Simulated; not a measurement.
Results of a calculation; reference values are marked as such.
All-electron atom: Og in [Rn] 5f14 6d10 7s2 7p6 (a chosen configuration; the ground configuration is not known).

Code: a radial shooting solver on a logarithmic mesh with Libxc functionals. Model: non-relativistic Kohn-Sham, SCAN, spin-unpolarised, spherical densities, point nucleus; meta-GGA in the generalised Kohn-Sham scheme; relativity is left out, which matters for an element this heavy.

Energy parts (eV):
| part | energy |
|---|---|
| total | -1260749.85 |
| kinetic | 1260557.84 |
| electron-nucleus | -2982692.57 |
| Hartree | 479159.10 |
| exchange-correlation | -17774.23 |

Orbitals (lengths in bohr, moments of r in powers of bohr; <r^-3> diverges for s and p1/2; r(max) is where P^2 peaks; r(90%) holds 90 % of the orbital's charge):
orbital	occ.	eigenvalue (eV)	<r^-3>	r(max)	<1/r>	r(90%)
1s	2	-168566.3	-	0.008503	117.4	0.0227
2s	2	-30806.48	-	0.04567	28.16	0.0811
2p	6	-30038.36	61140	0.03527	28.20	0.0718
3s	2	-8488.116	-	0.1216	11.33	0.188
3p	6	-8088.779	14560	0.1134	11.30	0.181
3d	10	-7342.798	2715	0.08766	11.28	0.161
4s	2	-2501.168	-	0.2567	5.395	0.375
4p	6	-2300.253	4231	0.2521	5.325	0.375
4d	10	-1923.249	746.7	0.2383	5.202	0.369
4f	14	-1394.212	215.9	0.1941	5.035	0.348
5s	2	-669.3576	-	0.4967	2.705	0.713
5p	6	-578.0517	1239	0.5025	2.626	0.731
5d	10	-411.2828	200.5	0.5135	2.464	0.774
5f	14	-194.0487	47.38	0.5312	2.178	0.872
6s	2	-135.4043	-	0.9692	1.289	1.42
6p	6	-101.9869	282.8	1.014	1.207	1.52
6d	10	-46.1578	36.14	1.134	1.021	1.83
7s	2	-15.4646	-	2.109	0.5301	3.41
7p	6	-7.5853	34.90	2.395	0.4489	4.07

The highest occupied level is 7p at -7.585 eV. Virial ratio -V/T = 2.00015.

Time and hardware: the run behind this needed 0.15 s on one thread (processor not recorded).
